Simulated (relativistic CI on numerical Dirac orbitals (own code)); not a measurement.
**Sensitivity of the levels of Pu XXXV to α**

Calculated at this level of theory: Dirac-Coulomb-Breit CI, separate exchange-only KLI orbitals for each configuration, derivatives by finite differences, unscaled Slater integrals, QED left out (own radial code, finite nucleus).

Configuration list (outside the closed core [Kr] 4d10): 4f14, 4f13 5s, 4f12 5s2, 4f13 5p, 4f12 5s 5p, 4f13 5d, 4f12 5p2, 4f12 5s 5d. Levels of other configurations are missing.

With x = (α/α₀)² − 1 an excitation energy changes as ω = ω₀ + qx; K = 2q/ω₀ is the relative enhancement. Terms are leading LS components, so labels can repeat.

Lowest level 4f14 1S_0.

| Level | ω₀ (cm⁻¹) | q (cm⁻¹) |
| --- | --- | --- |
| 4f13 5s 3F°_4 | 1456545 | -1.558e+06 |
| 4f13 5s 1F°_3 | 1464091 | -1.555e+06 |
| 4f13 5s 3F°_2 | 1562064 | -1.461e+06 |
| 4f13 5s 3F°_3 | 1568070 | -1.459e+06 |
| 4f13 5p 3D_3 | 2053894 | -1.411e+06 |
| 4f13 5p 3G_4 | 2058155 | -1.411e+06 |
| 4f13 5p 3G_3 | 2159215 | -1.315e+06 |
| 4f13 5p 3F_2 | 2170326 | -1.31e+06 |
| 4f13 5p 3G_5 | 2750670 | -413100 |
| 4f13 5p 1D_2 | 2755111 | -410900 |
| 4f13 5p 1F_3 | 2765959 | -413000 |
| 4f13 5p 3F_4 | 2777314 | -411700 |
| 4f13 5p 3D_1 | 2845098 | -315600 |
| 4f13 5p 3G_4 | 2861818 | -315500 |
| 4f13 5p 3F_2 | 2871876 | -316300 |
| 4f13 5p 3F_3 | 2880744 | -314900 |
| 4f12 5s2 3H_6 | 2986224 | -3.142e+06 |
| 4f12 5s2 3F_4 | 3000590 | -3.144e+06 |
| 4f12 5s2 1D_2 | 3047417 | -3.138e+06 |
| 4f12 5s2 3H_5 | 3086704 | -3.046e+06 |
| 4f12 5s2 3F_4 | 3103011 | -3.045e+06 |
| 4f12 5s2 3F_3 | 3107250 | -3.045e+06 |
| 4f12 5s2 3P_0 | 3123439 | -3.129e+06 |

At this charge energies of transitions that change n are usually good to better than 1 %, and those within a shell (Δn = 0) to a few per cent.

(1) Which transition from the lowest level has the largest |K|?

Answers

(1) 4f13 5s 3F°_4 at 1456545 cm⁻¹, K = -2.14.
